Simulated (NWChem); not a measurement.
System: C$_{5}$H$_{4}$O; SMILES C#CC1=COC1

Here is an NWChem input.

```
start job
memory heap 200 mb stack 900 mb global 1100 mb
geometry units angstroms noautoz
  C     -0.008613    -2.751885     0.000000
  C      0.045155    -1.523731     0.000000
  C      0.063134    -0.122781     0.000000
  C      0.969447     0.903326     0.000000
  O      0.096543     1.966747     0.000000
  C     -0.993946     0.973847     0.000000
  H     -0.045590    -3.831818     0.000000
  H      2.058635     1.057628     0.000000
  H     -1.611564     1.076747    -0.914886
  H     -1.611564     1.076747     0.914886
end
basis spherical
  * library def2-svp
end
dft
  xc b3lyp
  grid coarse
  iterations 150
  mulliken
end
task dft gradient
```

NWChem printed, in part:

```
             Northwest Computational Chemistry Package (NWChem) 7.3.0
             --------------------------------------------------------

 CS  symmetry detected

                             Geometry "geometry" -> ""
                             -------------------------

 Output coordinates in angstroms (scale by  1.889725989 to convert to a.u.)

  No.       Tag          Charge          X              Y              Z
 ---- ---------------- ---------- -------------- -------------- --------------
    1 C                    6.0000    -0.00658115    -2.75155676     0.00000000
    2 C                    6.0000     0.04613833    -1.52335731     0.00000000
    3 C                    6.0000     0.06292130    -0.12239247     0.00000000
    4 C                    6.0000     0.96835796     0.90448790     0.00000000
    5 O                    8.0000     0.09454640     1.96716329     0.00000000
    6 C                    6.0000    -0.99509453     0.97333268     0.00000000
    7 H                    1.0000    -0.04263617    -3.83152094     0.00000000
    8 H                    1.0000     2.05741383     1.05971971     0.00000000
    9 H                    1.0000    -1.61280016     1.07570536    -0.91488600
   10 H                    1.0000    -1.61280016     1.07570536     0.91488600

 Effective nuclear repulsion energy (a.u.)     192.6362700910

      Symmetry information
      --------------------

 Group name             Cs
 Group number              2
 Group order               2
 No. of unique centers     9

                                 NWChem DFT Module
                                 -----------------

 Summary of "ao basis" -> "ao basis" (spherical)
 ------------------------------------------------------------------------------
       Tag                 Description            Shells   Functions and Types
 ---------------- ------------------------------  ------  ---------------------
 C                          def2-svp                 6       14   3s2p1d
 O                          def2-svp                 6       14   3s2p1d
 H                          def2-svp                 3        5   2s1p

      Symmetry analysis of basis
      --------------------------

        a'         73
        a"         31

            General Information
            -------------------
          SCF calculation type: DFT
          Wavefunction type:  closed shell.
          No. of atoms     :    10
          No. of electrons :    42
           Alpha electrons :    21
            Beta electrons :    21
          Charge           :     0
          Spin multiplicity:     1
          Use of symmetry is: on ; symmetry adaption is: on
          Maximum number of iterations: 150
          AO basis - number of functions:   104
                     number of shells:    48
          Convergence on energy requested:  1.00D-06
          Convergence on density requested:  1.00D-05
          Convergence on gradient requested:  5.00D-04

              XC Information
              --------------
                         B3LYP Method XC Potential
                     Hartree-Fock (Exact) Exchange  0.200
                        Slater Exchange Functional  0.800 local
                    Becke 1988 Exchange Functional  0.720 non-local
              Lee-Yang-Parr Correlation Functional  0.810
                  VWN I RPA Correlation Functional  0.190 local

             Grid Information
             ----------------
          Grid used for XC integration:  coarse
          Radial quadrature: Mura-Knowles
          Angular quadrature: Lebedev.
          Tag              B.-S. Rad. Rad. Pts. Rad. Cut. Ang. Pts.
          ---              ---------- --------- --------- ---------
          C                   0.70       35          12.0       302
          O                   0.60       35          13.0       302
          H                   0.35       35          12.0       302
          Grid pruning is: on
          Number of quadrature shells:   315
          Spatial weights used:  Erf1

      Superposition of Atomic Density Guess
      -------------------------------------

 Sum of atomic energies:        -264.81232256

      Non-variational initial energy
      ------------------------------

 Total energy =    -268.247469
 1-e energy   =    -738.965408
 2-e energy   =     278.081669
 HOMO         =      -0.236302
 LUMO         =      -0.009654

      Symmetry analysis of molecular orbitals - initial
      -------------------------------------------------

  Numbering of irreducible representations:

     1 a'          2 a"

  Orbital symmetries:

     1 a'          2 a'          3 a'          4 a'          5 a'
     6 a'          7 a'          8 a'          9 a'         10 a'
    11 a'         12 a'         13 a'         14 a"         15 a'
    16 a'         17 a'         18 a"         19 a"         20 a'
    21 a"         22 a"         23 a'         24 a'         25 a"
    26 a'         27 a'         28 a'         29 a"         30 a'
    31 a'

     ---------------------------------------------
      Total Density - Mulliken Population Analysis
     ---------------------------------------------

    Atom       Charge   Shell Charges
 -----------   ------   -------------------------------------------------------
    1 C    6     6.46   1.99  0.99  0.64  1.95  0.87  0.03
    2 C    6     5.77   1.99  0.97  0.28  1.92  0.56  0.04
    3 C    6     6.31   1.99  0.97  0.29  2.02  0.99  0.04
    4 C    6     5.61   1.99  0.95  0.33  1.67  0.60  0.06
    5 O    8     8.58   1.99  1.11  0.71  2.91  1.84  0.01
    6 C    6     5.67   1.99  0.94  0.19  1.73  0.76  0.05
    7 H    1     0.86   0.62  0.22  0.03
    8 H    1     0.92   0.67  0.23  0.02
    9 H    1     0.91   0.68  0.21  0.02
   10 H    1     0.91   0.68  0.21  0.02

   convergence    iter        energy       DeltaE   RMS-Dens  Diis-err
 ---------------- ----- ----------------- --------- --------- ---------
 d= 0,ls=0.0,diis     1   -267.7329736996 -4.60D+02  1.45D-02  6.96D-01
 d= 0,ls=0.0,diis     2   -267.7253287290  7.64D-03  7.59D-03  8.47D-01
 d= 0,ls=0.0,diis     3   -267.8081235191 -8.28D-02  2.83D-03  1.15D-01
 d= 0,ls=0.0,diis     4   -267.8166858093 -8.56D-03  1.24D-03  3.94D-02
 d= 0,ls=0.0,diis     5   -267.8214841991 -4.80D-03  3.20D-04  1.99D-03
  Resetting Diis
 d= 0,ls=0.0,diis     6   -267.8217045776 -2.20D-04  9.97D-05  1.78D-04
 d= 0,ls=0.0,diis     7   -267.8217270375 -2.25D-05  3.50D-05  3.64D-06
 d= 0,ls=0.0,diis     8   -267.8217268004  2.37D-07  1.97D-05  5.63D-06
 d= 0,ls=0.0,diis     9   -267.8217275289 -7.29D-07  4.20D-06  3.52D-07

         Total DFT energy =     -267.821727528879
      One electron energy =     -743.059934531256
           Coulomb energy =      319.631146351532
    Exchange-Corr. energy =      -37.029209440185
 Nuclear repulsion energy =      192.636270091031

 Numeric. integr. density =       42.000034745695

                  Occupations of the irreducible representations
                  ----------------------------------------------

                     irrep           alpha         beta
                     --------     --------     --------
                     a'               17.0         17.0
                     a"                4.0          4.0

                       DFT Final Molecular Orbital Analysis
                       ------------------------------------

 Vector   19  Occ=2.000000D+00  E=-3.211767D-01  Symmetry=a"
              MO Center=  4.6D-02, -9.7D-01,  6.3D-17, r^2= 3.3D+00
   Bfn.  Coefficient  Atom+Function         Bfn.  Coefficient  Atom+Function
  ----- ------------  ---------------      ----- ------------  ---------------
    20      0.384587   2 C  pz                6      0.291377   1 C  pz
    62     -0.273332   5 O  pz               34      0.257480   3 C  pz
    65     -0.200047   5 O  pz               23      0.192718   2 C  pz
    37      0.180090   3 C  pz                9      0.159493   1 C  pz
    79     -0.035910   6 C  pz

 Vector   20  Occ=2.000000D+00  E=-2.785203D-01  Symmetry=a'
              MO Center= -9.7D-03, -1.8D+00, -1.6D-16, r^2= 2.3D+00
   Bfn.  Coefficient  Atom+Function         Bfn.  Coefficient  Atom+Function
  ----- ------------  ---------------      ----- ------------  ---------------
     4      0.412553   1 C  px               18      0.397843   2 C  px
     7      0.253119   1 C  px               21      0.229296   2 C  px
    75     -0.128928   6 C  py               73      0.124289   6 C  s
    32     -0.112457   3 C  px               74      0.109143   6 C  px
    45     -0.095326   4 C  s                44     -0.091487   4 C  s

[...]

                         DFT ENERGY GRADIENTS

    atom               coordinates                        gradient
                 x          y          z           x          y          z
   1 C      -0.012437  -5.199688   0.000000   -0.000945  -0.018083   0.000000
   2 C       0.087189  -2.878728   0.000000    0.000701   0.024985   0.000000
   3 C       0.118904  -0.231288   0.000000   -0.007083  -0.013944   0.000000
   4 C       1.829931   1.709234   0.000000    0.004006   0.003793   0.000000
   5 O       0.178667   3.717400   0.000000   -0.000742   0.009759   0.000000
   6 C      -1.880456   1.839332   0.000000    0.004431  -0.003262   0.000000
   7 H      -0.080571  -7.240525   0.000000   -0.000165  -0.005297   0.000000
   8 H       3.887948   2.002580   0.000000    0.005274   0.001106   0.000000
   9 H      -3.047750   2.032788  -1.728884   -0.002738   0.000471  -0.004356
  10 H      -3.047750   2.032788   1.728884   -0.002738   0.000471   0.004356
```

Level: B3LYP/def2-SVP. Geometry: optimised at PBE-D3(BJ)/def2-SVP.
